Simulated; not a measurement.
Results of a calculation; reference values are marked as such.
Species: the californium ion Cf3+. Configuration: [Rn] 5f8 7p1 (not the ground configuration).

Code: a radial shooting solver on a logarithmic mesh with Libxc functionals. Model: Dirac Kohn-Sham, PBEsol, spin-unpolarised, spherical densities, finite nucleus; open shells fill j = l - 1/2 first; Fermi nuclear charge, rms radius 5.84 fm (estimated from 0.836 A^(1/3) + 0.57 fm).

Energy parts (Ry):
part                        energy
total                  -66131.3940
kinetic                 83930.3893
electron-nucleus      -173193.8861
Hartree                 24192.0611
exchange-correlation    -1059.9583

Orbitals (lengths in bohr, moments of r in powers of bohr; r(max) is where P^2 peaks):
orbital  occ.  eigenvalue (Ry)    r(max)
1s1/2       2        -9929.836  0.007216
2s1/2       2        -1902.805   0.04399
2p1/2       2        -1841.738   0.03075
2p3/2       4        -1454.917   0.04050
3s1/2       2        -491.9305    0.1246
3p1/2       2        -463.4230    0.1148
3p3/2       4        -372.8332    0.1340
3d3/2       4        -327.6371    0.1025
3d5/2       6        -309.9573    0.1075
4s1/2       2        -131.8197    0.2765
4p1/2       2        -118.5995    0.2716
4p3/2       4        -94.22688    0.3082
4d3/2       4        -73.22593    0.2949
4d5/2       6        -68.85041    0.3051
4f5/2       6        -41.17680    0.2555
4f7/2       8        -39.97735    0.2599
5s1/2       2        -32.16403    0.5647
5p1/2       2        -26.75772    0.5769
5p3/2       4        -20.53700    0.6501
5d3/2       4        -12.58392    0.6907
5d5/2       6        -11.65381    0.7138
6s1/2       2         -6.66961     1.178
6p1/2       2         -5.00845     1.270
6p3/2       4         -3.92705     1.462
5f5/2       6         -2.99793    0.8519
5f7/2       2         -2.86312    0.8684
7p1/2       1         -1.53397     3.084
7p3/2       0         -1.34735     3.500

The highest occupied level is 7p1/2 at -20.871 eV. The electron density at the nucleus is 1.026e+07 e/bohr^3. The density falls to 0.001 e/bohr^3 at r = 4.26 bohr. Summed over all electrons, <r^2> = 58.00 bohr^2, which gives a Langevin (diamagnetic) susceptibility term of -45.9 x 10^-6 cm^3/mol.

Cost: the calculation behind this needed 0.28 s of wall time on one thread (processor not recorded).
